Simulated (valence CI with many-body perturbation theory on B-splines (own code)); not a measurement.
The numbers below are computed, except where a source is named.
**Run record, Md⁸⁸⁺**

Level of theory: configuration interaction combined with many-body perturbation theory (CI+MBPT): three valence electrons over a frozen Dirac-Fock core [Ne], a basis of 6 s, 6 p, 5 d, 3 f, 1 g functions for each j, with the one-electron correlation potential Σ1 (screened to all orders), the two-electron term Σ2, the three-electron term Σ3, Breit, model QED; selected single and double excitations, second order for the rest, scaled by the run's own slope (own B-spline code, finite nucleus).

Command, and the settings that its task file holds:

```sh
python run_cv.py task.json out
```

```
atom Md  Z=101  mass_number=258  rms_radius_fm=5.8921
core [Ne]
valence 3s2 3p1
avg = 1
basis = S
breit = 1
cap = 10000
capref = 1200
cscale = 1
de = 0.0
dress = 0
eps = 2e-08
extrap = 1
h = 0.27
hh = 1
l2 = 3
lcore = 6
maxit = 60
n2 = 5
natural = 1
nlev = 21
nno = [3, 3, 3, 2, 1]
nroot = 26
nsp = [3, 3, 2, 1, 0]
pt2 = 1
qed = 1
rpa = 1
s1 = 1
s2 = 1
s3 = 1
screen = 1
tol = 0.03
whole = 1
```

It took 7.7 s on 1 thread of Intel(R) Xeon(R) Platinum 8488C (Sapphire Rapids), with other jobs on the host.

Log. The first blocks belong to the next ion, which gives the ionisation energy. Fields: 2J, parity (1 odd), roots, reference size, generating configurations, candidates as configurations/state functions, variational space P, stored matrix elements, Davidson steps; e2 is the range of second-order energies in hartree. The first line gives the box (bohr), its intervals, the orbitals and the steps of their self-consistent field. Window is the range of levels sought, series limit the energy at which the first omitted orbital would enter, core excitation an estimate of the first excitation out of the core, left out the lowest levels not solved, and shifts from estimates the range by which levels moved from their first estimate, all in cm⁻¹.

```
rmax 0.9 intervals 52 orbitals 36 references ['3s2 3p', '3s2 3d', '3s 3p2', '3s 3p 3d', '3p3'] scf 2 t 0.5
2J=0 par=0 roots 2 ref 15 generators 2 cand 92/92 P 106/106 nnz 0 it 0
2J=0 par=0 roots 2 ref 15 generators 4 cand 1/1 P 106/106 nnz 0 it 0
   second order: generators 4 cand 1/1 e2 -0.00000 -0.00000
reference levels 433, estimated 88, window 30098669 1/cm; series limit 82377765, core excitation 124518596
2J=1 par=1 roots 3 ref 37 generators 4 cand 38/46 P 1089/1616 nnz 0 it 1
2J=1 par=1 roots 3 ref 37 generators 5 cand 61/95 P 1106/1637 nnz 0 it 2
   second order: generators 9 cand 44/74 e2 -0.00000 -0.00000
2J=1 par=0 roots 4 ref 41 generators 6 cand 91/109 P 1104/1641 nnz 0 it 1
2J=1 par=0 roots 4 ref 41 generators 8 cand 60/74 P 1125/1666 nnz 0 it 2
   second order: generators 9 cand 39/49 e2 -0.00000 -0.00000
2J=3 par=1 roots 6 ref 60 generators 7 cand 138/280 P 1281/2654 nnz 1.2e+06 it 1
2J=3 par=1 roots 6 ref 60 generators 10 cand 94/186 P 1307/2711 nnz 1.2e+06 it 2
   second order: generators 13 cand 68/129 e2 -0.00000 -0.00000
2J=3 par=0 roots 6 ref 65 generators 6 cand 83/148 P 1286/2653 nnz 1.2e+06 it 1
2J=3 par=0 roots 6 ref 65 generators 11 cand 90/171 P 1301/2681 nnz 1.2e+06 it 2
   second order: generators 12 cand 75/143 e2 -0.00000 -0.00000
2J=5 par=0 roots 5 ref 63 generators 7 cand 232/543 P 1261/2800 nnz 1.3e+06 it 2
2J=5 par=0 roots 5 ref 63 generators 10 cand 130/303 P 1297/2876 nnz 1.4e+06 it 2
   second order: generators 11 cand 94/227 e2 -0.00000 -0.00000
2J=5 par=1 roots 4 ref 55 generators 5 cand 224/540 P 1232/2789 nnz 1.3e+06 it 1
2J=5 par=1 roots 4 ref 55 generators 7 cand 138/303 P 1264/2868 nnz 1.4e+06 it 2
   second order: generators 9 cand 106/224 e2 -0.00000 -0.00000
2J=7 par=1 roots 2 ref 36 generators 3 cand 184/425 P 1067/2342 nnz 0 it 1
2J=7 par=1 roots 2 ref 36 generators 4 cand 133/314 P 1100/2423 nnz 0 it 2
   second order: generators 5 cand 100/233 e2 -0.00000 -0.00000
left out: unestimated 46258026, estimated 32293786, shifts from estimates -0 to 0
operators 0.4
```

The Davidson iterations converged. The settings are bad on purpose, so the numbers may not be properties of the ion.

No measured spectrum was set against this ion. As an estimate, large intervals hold to a few tenths of a per cent, small ones and those within an open d or f shell to about a per cent.

```
Valence energy                            : -1670.597 hartree
Ionisation energy                         : 14785 eV (NIST: 14800 ± 300 eV (theoretical))
Reference configurations for the orbitals : 3s2 3p, 3s2 3d, 3s 3p2, 3s 3p 3d, 3p3
Radial orbitals                           : 36
Box radius                                : 0.9471 bohr
Largest variational space                 : 2876
Lowest levels                             : (3s^2 3p1/2) J=1/2 0.0, (3s 3p1/2^2) J=1/2 285.9, (3s^2 3p3/2) J=3/2 1711.1, (3s 3p1/2 3p3/2) J=3/2 [a] 1947.5, (3s 3p1/2 3p3/2) J=5/2 1975.9, (3s 3p1/2 3p3/2) J=3/2 [b] 1997.5, (3s 3p1/2 3p3/2) J=1/2 2021.2, (3s^2 3d3/2) J=3/2 2070.1, (3s 3p1/2 3d3/2) J=3/2 [a] 2257.3, (3s 3p1/2 3d3/2) J=5/2 2288.1, (3p1/2^2 3p3/2) J=3/2 2289.7, (3s 3p1/2 3d3/2) J=1/2 2331.8, (3s 3p1/2 3d3/2) J=3/2 [b] 2353.3, (3s^2 3d5/2) J=5/2 2389.1 eV
```

Levels are named by their leading jj configuration (3d3/2^4 stands for four electrons in 3d with j = 3/2), which in mixed levels can hold well under half, so a name can repeat and another be missing. Letters in brackets count levels of one name in rising energy.
